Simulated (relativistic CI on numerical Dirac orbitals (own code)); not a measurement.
Computed by Dirac-Coulomb-Breit CI, separate exchange-only KLI orbitals for each configuration, QED by a radiative potential, unscaled Slater integrals (own radial code, finite nucleus).

The strongest absorption lines from the ground level of an ion, among the configurations computed and to levels below about 56100 eV (vacuum wavelength in Å, gf): 0.2406 (3e-05), 0.2480 (0.032), 0.2574 (0.057), 0.3041 (0.076), 0.3400 (0.0083), 0.3415 (0.26), 0.8115 (0.64), 56.031 (0.0018).

Q: Which ion is it?
A. Ts¹¹⁵⁺
B. Ts¹¹¹⁺
C. Es⁹⁵⁺
D. Ts¹¹³⁺

A: D. Ts¹¹³⁺ has 4 electrons and the ground level 2s² ¹S0; the strongest line goes to 2s2p ¹P°1. The pattern of lines fixes the number of electrons, and along that sequence the line energies rise steadily with the charge (about as its square where n changes within one kind of shell, about linearly where n is kept but much faster in heavy ions where fine structure, which grows about as Z⁴, sets the gap, and irregularly where shells cross), which fixes Z. Configurations outside the model, such as inner-shell arrays, can give stronger lines. At this charge energies of transitions that change n are usually good to better than 1 %, and those within a shell (Δn = 0) to a few per cent.

LS names give the leading component of a level, which can be under half, so a name can repeat, a term be missing and a line seem to break the LS rules.

The calculation behind this took 1.3 s of wall time on one thread (processor not recorded).
